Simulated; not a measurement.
The praseodymium ion Pr17+, 42 electrons, occupied as [Ar] 3d10 4s2 4p5.75 4d6 5p0.25 (fractional occupations, a model configuration).

All-electron calculation, Dirac Kohn-Sham, B86b exchange with PBE correlation, spin-unpolarised, spherical densities, point nucleus; open shells fill j = l - 1/2 first. Program: a radial shooting solver on a logarithmic mesh with Libxc functionals.

Energy parts (eV):
part                      energy
total                 -248584.93
kinetic                267652.89
electron-nucleus      -589596.22
Hartree                 78877.80
exchange-correlation    -5519.40

Orbitals (lengths in bohr, moments of r in powers of bohr):
| orbital | occ. | eigenvalue (eV) | <1/r> | small-component weight |
|---|---|---|---|---|
| 1s1/2 | 2 | -42193.60 | 64.71 | 4.78e-02 |
| 2s1/2 | 2 | -7127.244 | 15.29 | 1.04e-02 |
| 2p1/2 | 2 | -6758.469 | 15.27 | 1.05e-02 |
| 2p3/2 | 4 | -6275.940 | 13.77 | 9.80e-03 |
| 3s1/2 | 2 | -1848.502 | 5.546 | 3.23e-03 |
| 3p1/2 | 2 | -1692.108 | 5.460 | 3.17e-03 |
| 3p3/2 | 4 | -1595.774 | 5.088 | 2.99e-03 |
| 3d3/2 | 4 | -1323.968 | 4.956 | 2.87e-03 |
| 3d5/2 | 6 | -1303.138 | 4.862 | 2.82e-03 |
| 4s1/2 | 2 | -656.0431 | 2.408 | 1.10e-03 |
| 4p1/2 | 2 | -595.5240 | 2.322 | 1.05e-03 |
| 4p3/2 | 3.75 | -571.9369 | 2.206 | 9.95e-04 |
| 4d3/2 | 4 | -471.2027 | 2.048 | 8.81e-04 |
| 4d5/2 | 2 | -466.5962 | 2.020 | 8.68e-04 |
| 5p1/2 | 0.25 | -296.4933 | 1.188 | 4.31e-04 |
| 5p3/2 | 0 | -288.6767 | 1.146 | 4.16e-04 |

The highest occupied level is 5p1/2 at -296.49 eV. Summed over all electrons, <r^2> = 8.041 bohr^2, which gives a Langevin (diamagnetic) susceptibility term of -6.37 x 10^-6 cm^3/mol.

The run behind this took 0.18 s on one thread of Intel Xeon Platinum 8259CL. The host was shared with other jobs.
